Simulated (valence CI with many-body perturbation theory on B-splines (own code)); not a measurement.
## Th83+ in brief

Method: valence CI with perturbative core correlation (CI+MBPT): five valence electrons over a frozen Dirac-Fock core [He], a basis of 9 s, 9 p, 8 d, 6 f, 3 g, 1 h functions for each j, with the one-electron correlation potential Σ1, the two-electron term Σ2, the three-electron term Σ3, Breit, model QED; selected CI, second order for the rest, scaled by the run's own slope (own B-spline code, finite nucleus).

No measured spectrum was set against this ion. As an estimate, large intervals hold to a few tenths of a per cent, small ones and those within an open d or f shell to about a per cent. Among the levels kept, up to 2700 cm⁻¹ of a level comes from second order outside the variational space, and about a tenth of that is noise between levels of different J, which matters for small intervals.

Levels are named by their leading jj configuration (3d3/2^4 stands for four electrons in 3d with j = 3/2), which in mixed levels can hold well under half, so a name can repeat and another be missing.

Rates and lifetimes use the calculated energies. Strong lines usually hold to 10 to 20 %, long lifetimes can be off by a factor of two.

Q: What is the ground level?

A: (2s^2 2p1/2^2 2p3/2) J=3/2, composition 49 % 2s2 2p3 2P° + 28 % 2s2 2p3 2D° + 23 % 2s2 2p3 4S°, g = 1.287.

Q: What is the ionisation energy?

A: 25360 eV; NIST lists 25360 ± 190 eV (theoretical).

Q: Name the longest-lived excited levels whose lifetime is computed, and their main decay.

A: (2s^2 2p1/2 2p3/2^2) J=5/2 at 3559 eV lives 14.4 ps, mostly by M1 to (2s^2 2p1/2^2 2p3/2) J=3/2; (2s^2 2p1/2 2p3/2^2) J=1/2 at 3634 eV lives 4.80 ps, mostly by M1 to (2s^2 2p1/2^2 2p3/2) J=3/2.

Q: Where does the other parity begin?

A: At (2s 2p1/2^2 2p3/2^2) J=5/2, 4017 eV.

Q: Among levels below 17750 eV, which E1 lines absorb most strongly from the ground level?

A: to (2s^2 2p1/2^2 3d5/2) J=5/2 at 0.08535 nm, f = 0.545; to (2s 2p1/2^2 2p3/2^2) J=3/2 at 0.2980 nm, f = 0.195; to (2s 2p1/2^2 2p3/2 3p1/2) J=5/2 at 0.07252 nm, f = 0.144.

Cost: the calculation behind this needed 27 s on one thread of Intel Xeon Platinum 8559C (Emerald Rapids). The host was shared, so the time is rough.
